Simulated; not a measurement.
Values are calculated unless marked as measured or tabulated.
Rn31+, configuration [Kr] 4d10 4f8 5p1 (not the ground configuration). Level of theory: scalar-relativistic Kohn-Sham, r2SCAN, spin-polarised, spherical densities, finite nucleus; open shells are filled with parallel spins first (spin-orbit coupling, left out, can overturn this in heavy ions); meta-GGA in the generalised Kohn-Sham scheme; Fermi nuclear charge, rms radius 5.6915 fm (a radial shooting solver on a logarithmic mesh with Libxc functionals).

Local quantities along the radius. ELF = 1/(1 + alpha^2) is the electron localisation function; alpha = (tau - tau_W)/tau_unif compares the Pauli kinetic energy density with that of the uniform gas (summed over spins); s = |grad rho|/(2 (3 pi^2)^(1/3) rho^(4/3)) is the reduced gradient; r v_xc is r times the local exchange-correlation potential of spin up (hartree bohr, multiplicative part alone). tau is taken from the large components.

r (bohr)	ELF	alpha	s	r v_xc
0.0007593	1.000	0.02027	1.061	-0.1454
0.0009808	1.000	0.02181	0.9278	-0.1651
0.001277	0.999	0.02410	0.8206	-0.1909
0.00165	0.999	0.02732	0.7421	-0.2220
0.002148	0.999	0.03225	0.6839	-0.2607
0.002775	0.998	0.03957	0.6470	-0.3052
0.003613	0.997	0.05168	0.6277	-0.3580
0.004705	0.995	0.07238	0.6266	-0.4173
0.006078	0.988	0.1088	0.6429	-0.4803
0.007914	0.968	0.1827	0.6764	-0.5512
0.01022	0.901	0.3322	0.7173	-0.6210
0.01331	0.702	0.6520	0.7373	-0.6291
0.0172	0.432	1.147	0.6651	-0.5661
0.02239	0.336	1.405	0.4599	-0.6899
0.02916	0.484	1.032	0.2957	-0.8003
0.03766	0.691	0.6681	0.3015	-0.9899
0.04904	0.731	0.6063	0.4028	-1.082
0.06335	0.542	0.9199	0.4763	-1.056
0.08249	0.351	1.360	0.3440	-0.9847
0.1066	0.529	0.9440	0.2090	-1.321
0.1387	0.717	0.6281	0.3292	-1.533
0.1807	0.523	0.9547	0.5090	-1.379
0.2334	0.285	1.585	0.3103	-1.240
0.3039	0.623	0.7779	0.1939	-1.759
0.3925	0.745	0.5851	0.4404	-1.766
0.5111	0.529	0.9433	0.8806	-1.352
0.6603	0.178	2.151	1.540	-0.9080
0.8597	0.112	2.822	2.592	-0.6672
1.119	0.053	4.229	6.599	-0.2210
1.446	0.002	20.76	25.39	-0.08861

On this mesh the ELF has minima near r = 0.022, 0.082, 0.23 bohr, which separate the shells, and maxima near 0.043 (0.74), 0.14 (0.72), 0.39 (0.74).

Self-consistent cycle (total energy in hartree, residual of the potential): 1: -22861.37290, 1e+02; 2: -22986.51314, 6e+01; 3: -23064.59600, 2e+00; 4: -23065.22582, 1e+00; 5: -23065.15970, 1e-01; 6: -23065.16462, 2e-02; 7: -23065.16624, 2e-03; 8: -23065.16631, 1e-05; 9: -23065.16631, 7e-06.

The run behind this needed 0.21 s of wall time on one thread (processor not recorded).
